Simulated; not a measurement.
Program: an electronic-structure code. Geometries: PBE0-D4/def2-TZVP. ΔE: electronic, gas phase. CBS: MP2 limit from def2 TZ/QZ plus the TZ coupled-cluster correction, frozen cores. This one scheme is used for every species. DFT in def2-TZVPP. B3LYP here is the variant with VWN-RPA as its local correlation; programs differ in this. Each species was taken in one conformer, which may not be the lowest.

Consider the hydrogenolysis of the Si–O bond: `O[SiH](O)C[SiH](O)Cl` + H₂ → `O[SiH](O)C[SiH2]Cl` + H₂O.

`O[SiH](O)C[SiH](O)Cl`:

Z-matrix (Å, degrees):
```
Si
O 1 1.662
C 1 1.860 2 103.2
O 1 1.634 2 112.4 3 121.5
H 1 1.480 2 109.6 3 -122.3
H 2 0.959 1 117.4 3 179.6
Si 3 1.857 1 113.0 2 47.4
H 3 1.096 1 109.1 2 -72.1
H 3 1.094 1 109.1 2 170.4
H 4 0.963 1 116.2 2 -73.1
O 7 1.627 3 111.0 1 -58.3
Cl 7 2.085 3 106.4 1 62.2
H 7 1.475 3 115.2 1 178.8
H 11 0.968 7 113.0 3 35.8
```

H₂:

Z-matrix (Å, degrees):
```
H
H 1 0.746
```

`O[SiH](O)C[SiH2]Cl`:

Z-matrix (Å, degrees):
```
Si
O 1 1.637
C 1 1.862 2 112.1
O 1 1.645 2 113.4 3 117.1
H 1 1.482 2 104.2 3 -122.1
H 2 0.962 1 116.0 3 -48.7
Si 3 1.856 1 115.5 2 71.2
H 3 1.097 1 108.7 2 -168.8
H 3 1.095 1 108.9 2 -52.1
H 4 0.958 1 117.9 2 57.9
Cl 7 2.079 3 109.5 1 -50.6
H 7 1.483 3 112.1 1 -167.5
H 7 1.479 3 112.3 1 68.1
```

H₂O:

Cartesian coordinates in Å:
```
O -0.312 -0.203 0.115
H 0.332 0.242 0.670
H -0.020 -0.040 -0.785
```

**Question.** Is it downhill or uphill in electronic energy at CCSD(T)/CBS, and by how much? (An estimate is asked.)

**Answer.** The calculation gave: Uphill: ΔE = +1.04 eV.

**Question.** What do these levels give: ωB97X-V, PBE0, B3LYP, MP2/def2-TZVPP, CCSD(T)/def2-TZVPP, HF/CBS(def2)? (An estimate is asked.)

**Answer.** Computed: ωB97X-V 1.05, PBE0 0.96, B3LYP 0.99, MP2/def2-TZVPP 1.11, CCSD(T)/def2-TZVPP 1.04, HF/CBS(def2) 0.90 eV.

Largest T1 diagnostic among the species: 0.011.

In def2-TZVPP, CCSD(T) changes the Hartree–Fock value by +0.14 eV (the triples alone add +0.04 eV) and MP2 changes it by +0.21 eV. The D4 term adds +0.09 eV with B3LYP and +0.05 eV with PBE0; it sums over pairs of atoms, weighted by their polarisabilities, and B3LYP, whose exchange is more repulsive, gets the larger term.

Wall times of runs on species here (2 to 14 atoms): PBE0-D4/def2-TZVP vibrational analysis (2 runs), 0.15 to 0.8 s each on 2 threads; PBE0-D4/def2-TZVPP single point (4 runs), 0.05 to 9.5 s each on 2 threads, plus one NVIDIA H100 GPU for 2 of the runs; CCSD(T)/def2-TZVPP single point (4 runs), 0.1 to 38 s each on 2 threads, plus one NVIDIA H100 GPU for 2 of the runs; PBE0-D4/def2-TZVP relaxation (4 runs), 0.15 to 84 s each on 2 threads, plus one NVIDIA H100 GPU for 2 of the runs. The processor was AMD EPYC 7R13 (where recorded). Some hosts and some GPUs were shared, so the times are rough. The program was a development build.
